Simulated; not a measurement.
A set of 12 reactions (ligand exchange), with CCSD(T)/CBS values in kJ/mol:

| reaction | ΔE |
| --- | --- |
| `[CH3][GaH][O]CF` + `N=C=O` → `[CH3][GaH][N]=C=O` + `OCF` | -22.2 |
| `N[SiH](S)Cl` + CH₃OH → `CO[SiH](S)Cl` + NH₃ | -40.2 |
| `[NH2][Zr]([OH])([Cl])[Cl]` + NH₃ → `[NH2][Zr]([NH2])([Cl])[Cl]` + H₂O | 67.7 |
| `FCBI` + H–F → `FBCF` + HI | -60.3 |
| `C[SiH](O)[SiH3]` + H₂S → `C[SiH](O)S` + SiH₄ | -83.1 |
| `C#C[SiH](C)OC` + CH₃OH → `C#C[SiH](OC)OC` + CH₄ | -110.9 |
| `C=C[Si](N)(N)Cl` + HBr → `N[Si](N)(Cl)Br` + `C=C` | -94.0 |
| `[CH3][Zn][SiH2]Cl` + `CNC` → `[CH3][Zn][N](C)C` + `[SiH3]Cl` | 9.5 |
| `[SH][Zn][Cl]` + HCl → `[Cl][Zn][Cl]` + H₂S | -34.4 |
| `[NH]=[W](=[NH])([Cl])[Cl]` + CH₃OH → `C[O][W](=[NH])(=[NH])[Cl]` + HCl | 23.7 |
| `[CH3][Al]([OH])[SiH2]F` + NH₃ → `[CH3][Al]([NH2])[SiH2]F` + H₂O | 43.0 |
| `[SH][Zn][Cl]` + H–F → `[F][Zn][Cl]` + H₂S | 32.5 |

Program: an electronic-structure code. Geometries: PBE0-D4/def2-TZVP. ΔE: electronic, gas phase. CBS: MP2 limit from def2 TZ/QZ plus the TZ coupled-cluster correction, frozen cores. This one scheme is used for every species. Functionals use def2-TZVPP. B3LYP here is the variant with VWN-RPA as its local correlation; programs differ in this. def2 core potentials past Kr. For Br, Ga, I, W, Zr outer-core shells are correlated without core-valence functions, which leaves a few kJ/mol of doubt a bond. Scalar relativity is left out up to krypton. One conformer a species, not always the lowest.

(1) Give the mean, mean absolute and largest difference (level minus CCSD(T)/CBS, kJ/mol) for: PBE-D4, r2SCAN-D4, PBE0-D4, ωB97M-V, B2PLYP, r2SCAN, PBE0, B3LYP, HF/def2-TZVPP, MP2/def2-TZVPP, SCS-MP2/def2-TZVPP, MP2/def2-QZVPP, MP2/CBS(def2), CCSD/CBS(def2). (Best estimate.)

The largest T1 diagnostic in the set is 0.019, for `C[O][W](=[NH])(=[NH])[Cl]` (customary mark 0.02).

CCSD(T)/CBS is a level of theory with its own doubt, and the functionals carry their triple-zeta basis error, so these figures describe this set and don't rank the functionals.

## Answers

(1) Computed: 
| level | mean | mean absolute | largest |
| --- | --- | --- | --- |
| PBE-D4 | 4.4 | 5.2 | 11.9 |
| r2SCAN-D4 | 0.3 | 3.3 | -10.5 |
| PBE0-D4 | 3.4 | 4.1 | 13.9 |
| ωB97M-V | -0.4 | 3.7 | -15.0 |
| B2PLYP | -1.2 | 3.4 | -15.3 |
| r2SCAN | 0.4 | 3.5 | -11.5 |
| PBE0 | 3.4 | 5.3 | 15.6 |
| B3LYP | -0.7 | 5.0 | -22.9 |
| HF/def2-TZVPP | -6.3 | 10.8 | -33.8 |
| MP2/def2-TZVPP | -0.3 | 4.2 | -13.1 |
| SCS-MP2/def2-TZVPP | -2.0 | 4.1 | -11.2 |
| MP2/def2-QZVPP | -0.3 | 4.4 | -11.6 |
| MP2/CBS(def2) | 0.4 | 5.0 | 13.2 |
| CCSD/CBS(def2) | -0.8 | 1.6 | -4.7 |

Wall times of runs on species here (2 to 15 atoms): PBE-D4/def2-TZVPP single point (38 runs), 0.2 to 20 s each on 2 to 4 threads, plus one NVIDIA H100 GPU for 4 of the runs; B97M-V/def2-TZVPP single point (34 runs), 0.45 to 37 s each on 2 to 4 threads, plus one NVIDIA H100 GPU for 2 of the runs; CCSD(T)/def2-TZVPP single point (33 runs), 0.25 s to 8.8 min each on 2 to 4 threads, plus one NVIDIA H100 GPU for 6 of the runs; PBE0-D4/def2-TZVP vibrational analysis (33 runs), 0.8 s to 6.9 min each on 2 to 4 threads, plus one NVIDIA H100 GPU for 4 of the runs. They ran on various AMD EPYC, Arm Neoverse and Intel Xeon processors (where recorded). Some hosts and some GPUs were shared, so the times are rough. The program was a development build.
